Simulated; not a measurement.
The cluster Si4C5, relaxed as a singlet with RKS PBE0-D4/def2-SVP, starting from the GFN2-xTB geometry. Force threshold 0.02 eV/Å.

The restricted singlet is unstable towards broken spin symmetry in Hartree–Fock (as tested in another run); at PBE0-D4/def2-SVP this wasn't settled. Another isomer (singlet) lies 0.33 eV lower at PBE0-D4/def2-TZVP; other spin states weren't run for this one.

Start:

```
atom   x (Å)   y (Å)   z (Å)
 Si1  -1.374  -1.879   2.459
 Si2   2.727   1.246  -1.441
 Si3   0.505   1.273  -1.703
 Si4  -2.635  -0.035  -0.241
  C5  -0.850   0.497  -0.772
  C6   2.205   0.181  -0.028
  C7  -0.280  -0.248   0.319
  C8   1.087  -0.196   0.385
  C9  -1.386  -0.839   1.022
```

| step | energy (eV) | largest force component (eV/Å) | SCF passes |
| --- | --- | --- | --- |
| 1 | -36653.2798 | 2.354 | 22 |
| 2 | -36653.7459 | 1.297 | 24 |
| 3 | -36654.0489 | 1.950 | 28 |
| 4 | -36654.0897 | 1.375 | 24 |
| 5 | -36654.2097 | 0.956 | 27 |
| 6 | -36654.2955 | 0.402 | 23 |
| 7 | -36654.3104 | 0.239 | 25 |
| 8 | -36654.3334 | 0.218 | 24 |
| 9 | -36654.3549 | 1.140 | 24 |
| 10 | -36654.4016 | 0.329 | 25 |
| 11 (rejected) | -36654.3998 | 0.357 | 26 |
| 12 | -36654.4068 | 0.113 | 27 |
| 13 | -36654.4199 | 0.165 | 24 |
| 14 | -36654.4202 | 0.081 | 25 |
| 15 | -36654.4216 | 0.097 | 25 |
| 16 | -36654.4220 | 0.027 | 18 |
| 17 | -36654.4220 | 0.011 | 18 |

Force components are those of the run's own axes.

End:

```csv
atom,x (Å),y (Å),z (Å)
Si1,-2.376,-1.700,2.109
Si2,2.807,1.488,-1.763
Si3,0.552,1.129,-1.510
Si4,-2.481,-0.185,0.000
C5,-0.751,0.333,-0.549
C6,2.111,0.466,-0.419
C7,-0.076,-0.364,0.492
C8,1.278,-0.148,0.343
C9,-1.065,-1.018,1.298
```

Bonds formed: Si1–Si4, Si3–C6 (atoms count from 1).

No frequencies were taken in this run, so the end may be a saddle point.

Run time 45 s (4 threads of Intel Xeon Platinum 8488C on a shared host).
